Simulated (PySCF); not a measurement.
Cost against size for one kind of job: GIAO PBE0/pcSseg-1 NMR shielding, non-relativistic, gas phase in PySCF; work: shieldings, charges and field gradients. Hardware: one thread of an Arm Neoverse N1, no GPU, on a shared host. Other jobs ran on the host; a repeat could differ by tens of per cent or more.

| species (SMILES) | atoms | electrons | basis functions | SCF cycles | wall time |
| --- | --- | --- | --- | --- | --- |
| C#CB[SiH2]BBr | 11 | 76 | 158 | 12 | 34 s |
| N#C[SiH2]C[SiH](N)N | 16 | 70 | 178 | 14 | 47 s |
| C/C=C(/F)C[C@H](F)C#N | 16 | 68 | 188 | 14 | 45 s |
| C/C(CC#N)=C(\F)CF | 16 | 68 | 188 | 14 | ? |
| C/C=C(/[SiH2]F)C(F)(F)F | 15 | 80 | 190 | 14 | ? |
| C/C=C(/CF)[Si](F)(F)F | 15 | 80 | 190 | 14 | 52 s |
| C[C@@H](Cl)C[Se](C)(=O)=O | 17 | 100 | 212 | 13 | 66 s |
| COC[SiH2][SiH2]N([SiH3])[SiH3] | 23 | 98 | 239 | 14 | 1.8 min |
| C#CB[Si@@H](BBr)CCC | 20 | 100 | 239 | 12 | ? |

Problem. Estimate the withheld figures.

Solution. `C/C(CC#N)=C(\F)CF`: 63 s; `C/C=C(/[SiH2]F)C(F)(F)F`: 52 s; `C#CB[Si@@H](BBr)CCC`: 2.1 min.

Problem. Which species took longest, and how many times the shortest run?

Solution. `C#CB[Si@@H](BBr)CCC`, at 2.1 min: about 3.7 times the shortest (34 s).
